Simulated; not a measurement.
Computed order of ionisation of neptunium. At each step one electron was removed from each of the four highest sub-shells of the ion before, moves of one valence electron (up to charge 6) and mostly the configuration listed by NIST too were tried, and the lowest configuration was kept. Level of theory: scalar-relativistic Kohn-Sham, PBE, spin-polarised, spherical densities, finite nucleus; Fermi nuclear charge, rms radius of each element as measured or else 0.836 A^(1/3) + 0.57 fm (a radial shooting solver on a logarithmic mesh with Libxc functionals). Open shells are filled with parallel spins first.

species  lowest configuration found                     NIST configuration  margin to the next tried (eV)  IE (eV)  NIST IE (eV)       kind
Np                     [Rn] 5f5 7s2  [Rn] 5f4 6d1 7s2 lies 1.485 eV higher                          1.423    5.741         6.266       exp.
Np+                    [Rn] 5f5 7s1  [Rn] 5f4 6d1 7s1 lies 1.856 eV higher                          1.494   11.896          11.5  semi-emp.
Np2+                       [Rn] 5f5                                   same                          2.107   21.531          19.7  semi-emp.
Np3+                       [Rn] 5f4                                   same                          6.111   35.103          33.8  semi-emp.
Np4+                       [Rn] 5f3                                   same                          9.917   50.043            48     theory
Np5+                       [Rn] 5f2                                   same                         14.002   66.118            65     theory
Np6+                       [Rn] 5f1                                   same                         12.964   83.178            92     theory
Np7+                           [Rn]     [Hg] 5f1 6p5 lies 10.978 eV higher                         10.978   109.90           107     theory
Np8+                       [Hg] 6p5                 differs (not computed)                         32.108   123.65           121     theory
Np9+                       [Hg] 6p4                 differs (not computed)                         33.074   137.55           136     theory
Np10+                      [Hg] 6p3                 differs (not computed)                         34.059   155.62           151     theory
Np11+                      [Hg] 6p2                                   same                         31.087   170.38           179     theory
Np12+                      [Hg] 6p1                                   same                         33.064   185.21           196     theory
Np13+                          [Hg]                                   same                         35.282   237.87           233     theory

Reference values: NIST Atomic Spectra Database (exp. = measured, semi-emp. = semi-empirical, theory = theoretical value adopted there). Open shells are spherical and high-spin; term and fine-structure splittings are not resolved. Spin-orbit splitting is averaged out at the scalar-relativistic level. Tried without a valid solution: [Rn] 5f6 7s1.

Beside tabulated values, note that scalar-relativistic runs lack spin-orbit coupling.

Time and hardware: 15 timed runs behind this took 0.36 to 0.46 s of wall time each (median 0.38 s), on one thread (processor not recorded).
